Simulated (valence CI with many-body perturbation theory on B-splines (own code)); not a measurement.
## Db XCII: electric-dipole lines

Computed by valence CI with perturbative core correlation (CI+MBPT): four valence electrons over a frozen Dirac-Fock core [Ne], a basis of 11 s, 11 p, 9 d, 7 f, 5 g, 2 h, 1 i functions for each j, with the one-electron correlation potential Σ1, the two-electron term Σ2, the three-electron term Σ3, Breit, model QED; selected CI, second order for the rest (own B-spline code, finite nucleus).

The last digits are not significant, and no measured levels were compared; by estimate large intervals hold to a few tenths of a per cent, small ones and those within an open d or f shell to about a per cent.

Lines 1 to 50 of 275 in falling wavelength, among levels below 400.15 Ry, chosen from the strongest by gf and those to the six lowest levels. Wavelengths and rates use the calculated energies. Electric multipoles are in the length gauge, E1 and E2 with the static RPA response of the core. Weak lines are less certain than strong ones. Lines between different terms over intervals too small for the method are left out, as are lines whose strength nearly cancels. The highest levels of a list are the least certain.

Levels are named by their leading jj configuration (3d3/2^4 stands for four electrons in 3d with j = 3/2), which in mixed levels can hold well under half, so a name can repeat and another be missing. Letters in brackets count levels of one name in rising energy.

```tsv
λ vac (nm)	Upper	Lower	A (s⁻¹)	S (a.u.) with core polarisation	S without
5.529	(3p1/2^2 3p3/2 3d3/2) J=3	(3s 3p1/2 3p3/2 3d3/2) J=2 [f]	9.08e+09	5.30e-03	5.37e-03
5.130	(3s 3p1/2^2 3d3/2) J=2	(3s^2 3p1/2 3d3/2) J=1	1.45e+10	4.84e-03	4.90e-03
4.848	(3s 3p1/2 3d3/2^2) J=3	(3s 3p1/2 3p3/2 3d3/2) J=2 [e]	1.47e+10	5.79e-03	5.86e-03
4.843	(3s 3p1/2 3p3/2 3d3/2) J=4	(3s^2 3p3/2 3d3/2) J=3	2.56e+10	1.29e-02	1.31e-02
4.459	(3s 3p1/2 3p3/2 3d5/2) J=4 [b]	(3s^2 3p3/2 3d5/2) J=3	1.52e+10	6.00e-03	6.07e-03
4.368	(3s 3p1/2 3d3/2^2) J=2 [b]	(3s 3p1/2 3p3/2 3d3/2) J=2 [f]	2.41e+10	4.96e-03	5.01e-03
4.358	(3s 3p1/2 3p3/2 3d3/2) J=1 [c]	(3s^2 3p3/2 3d3/2) J=1	3.34e+10	4.10e-03	4.15e-03
4.332	(3s 3p1/2 3p3/2 3d3/2) J=3 [a]	(3s 3p1/2 3p3/2^2) J=2 [b]	1.51e+10	4.24e-03	4.29e-03
4.298	(3s 3p1/2 3p3/2 3d5/2) J=5	(3s^2 3p3/2 3d5/2) J=4	5.09e+10	2.20e-02	2.22e-02
4.259	(3s 3p1/2 3p3/2^2) J=3	(3s^2 3p3/2^2) J=2	4.23e+10	1.13e-02	1.14e-02
4.214	(3s 3p1/2^2 3p3/2) J=2	(3s^2 3p1/2 3p3/2) J=2	3.15e+10	5.81e-03	5.88e-03
4.207	(3s 3p1/2 3p3/2 3d5/2) J=4 [c]	(3s^2 3p3/2 3d5/2) J=3	3.85e+10	1.27e-02	1.29e-02
4.169	(3s 3p1/2 3d3/2^2) J=3	(3s 3p1/2 3p3/2 3d3/2) J=3 [c]	1.58e+10	3.95e-03	4.00e-03
4.151	(3s 3p1/2 3p3/2 3d5/2) J=2 [c]	(3s^2 3p3/2 3d5/2) J=1	3.14e+10	5.54e-03	5.60e-03
4.145	(3s 3p1/2 3p3/2 3d5/2) J=3 [b]	(3s^2 3p3/2 3d5/2) J=2	5.25e+10	1.29e-02	1.31e-02
4.104	(3s 3p1/2 3p3/2 3d5/2) J=1 [c]	(3s^2 3p3/2 3d5/2) J=1	5.34e+10	5.46e-03	5.53e-03
4.090	(3s 3p1/2 3p3/2 3d3/2) J=3 [c]	(3s^2 3p3/2 3d3/2) J=3	5.69e+10	1.34e-02	1.36e-02
4.084	(3s 3p1/2^2 3d5/2) J=3	(3s^2 3p1/2 3d5/2) J=3	4.50e+10	1.06e-02	1.07e-02
4.047	(3p1/2^2 3p3/2 3d3/2) J=1	(3s 3p1/2 3p3/2 3d3/2) J=1 [c]	5.94e+10	5.83e-03	5.91e-03
4.042	(3s 3p1/2^2 3p3/2) J=2	(3s^2 3p1/2 3p3/2) J=1	4.45e+10	7.25e-03	7.34e-03
4.027	(3s 3p1/2^2 3d5/2) J=3	(3s^2 3p1/2 3d5/2) J=2	6.94e+10	1.57e-02	1.58e-02
3.985	(3s 3p1/2 3p3/2 3d3/2) J=2 [b]	(3s 3p1/2 3p3/2^2) J=1 [a]	3.81e+10	5.96e-03	6.03e-03
3.974	(3p1/2^2 3p3/2 3d3/2) J=2	(3s 3p1/2 3p3/2 3d3/2) J=3 [b]	3.96e+10	6.13e-03	6.20e-03
3.964	(3s 3p1/2 3p3/2 3d5/2) J=2 [b]	(3s^2 3p3/2 3d5/2) J=2	4.65e+10	7.14e-03	7.23e-03
3.936	(3s 3p1/2^2 3d3/2) J=1	(3s^2 3p1/2 3d3/2) J=2	8.63e+10	7.79e-03	7.88e-03
3.918	(3p1/2^2 3p3/2 3d3/2) J=3	(3s 3p1/2 3p3/2 3d3/2) J=2 [d]	3.02e+10	6.26e-03	6.34e-03
3.913	(3s 3p1/2 3p3/2 3d3/2) J=2 [b]	(3s 3p1/2 3p3/2^2) J=2 [b]	4.19e+10	6.20e-03	6.27e-03
3.910	(3s 3p1/2 3p3/2 3d5/2) J=2 [c]	(3s^2 3p3/2 3d5/2) J=3	4.54e+10	6.70e-03	6.77e-03
3.880	(3s 3p1/2^2 3d3/2) J=1	(3s 3p1/2^2 3p3/2) J=1	3.62e+10	3.13e-03	3.17e-03
3.879	(3s 3p1/2 3p3/2 3d5/2) J=2 [d]	(3s^2 3p3/2 3d5/2) J=1	3.85e+10	5.55e-03	5.61e-03
3.877	(3s 3p1/2 3p3/2 3d5/2) J=3 [d]	(3s^2 3p3/2 3d5/2) J=3	5.16e+10	1.04e-02	1.05e-02
3.873	(3s 3p1/2 3p3/2^2) J=2 [b]	(3s^2 3p3/2^2) J=2	6.45e+10	9.25e-03	9.35e-03
3.828	(3s 3p1/2 3p3/2 3d5/2) J=4 [b]	(3s^2 3p3/2 3d5/2) J=4	2.95e+10	7.36e-03	7.44e-03
3.804	(3s 3p1/2 3p3/2^2) J=1 [a]	(3s^2 3p3/2^2) J=2	5.47e+10	4.46e-03	4.51e-03
3.802	(3s 3p1/2 3d3/2^2) J=3	(3s 3p1/2 3p3/2 3d3/2) J=2 [c]	2.63e+10	5.00e-03	5.06e-03
3.797	(3s 3p1/2^2 3p3/2) J=1	(3s^2 3p1/2 3p3/2) J=2	9.32e+10	7.56e-03	7.65e-03
3.793	(3p1/2^2 3p3/2 3d3/2) J=3	(3s 3p1/2 3p3/2 3d3/2) J=3 [c]	6.87e+10	1.30e-02	1.31e-02
3.792	(3p1/2^2 3p3/2 3d3/2) J=1	(3p1/2^2 3p3/2^2) J=0	4.76e+10	3.84e-03	3.88e-03
3.788	(3s 3p1/2^2 3d5/2) J=2	(3s^2 3p1/2 3d5/2) J=3	1.01e+11	1.36e-02	1.38e-02
3.784	(3s 3p1/2^2 3d3/2) J=2	(3s^2 3p1/2 3d3/2) J=2	7.77e+10	1.04e-02	1.05e-02
3.772	(3s 3p1/2 3p3/2 3d3/2) J=1 [d]	(3s^2 3p3/2 3d3/2) J=2	4.51e+10	3.59e-03	3.63e-03
3.767	(3p1/2^2 3p3/2 3d3/2) J=2	(3s 3p1/2 3p3/2 3d3/2) J=2 [c]	7.55e+10	9.97e-03	1.01e-02
3.745	(3s^2 3p1/2 3d3/2) J=2	(3s^2 3p1/2 3p3/2) J=2	3.02e+10	3.91e-03	3.95e-03
3.733	(3s 3p1/2 3p3/2 3d3/2) J=2 [c]	(3s 3p1/2 3p3/2^2) J=2 [b]	6.37e+10	8.18e-03	8.27e-03
3.733	(3s 3p1/2^2 3d3/2) J=2	(3s 3p1/2^2 3p3/2) J=1	2.81e+10	3.61e-03	3.65e-03
3.691	(3s 3p1/2 3d3/2^2) J=2 [a]	(3s 3p1/2 3p3/2 3d3/2) J=3 [a]	4.24e+10	5.26e-03	5.32e-03
3.685	(3p1/2^2 3p3/2^2) J=0	(3s 3p1/2 3p3/2^2) J=1 [a]	1.96e+11	4.84e-03	4.90e-03
3.674	(3s 3p1/2 3p3/2 3d5/2) J=3 [c]	(3s^2 3p3/2 3d5/2) J=4	7.53e+10	1.29e-02	1.30e-02
3.668	(3s 3p1/2 3p3/2 3d5/2) J=2 [d]	(3s^2 3p3/2 3d5/2) J=3	3.33e+10	4.05e-03	4.10e-03
3.657	(3s 3p1/2^2 3p3/2) J=1	(3s^2 3p1/2 3p3/2) J=1	4.05e+10	2.94e-03	2.97e-03
```

The run behind this took 3.6 min (wall time) on one thread of Arm Neoverse V1. The host was shared with other jobs, which can slow a run.
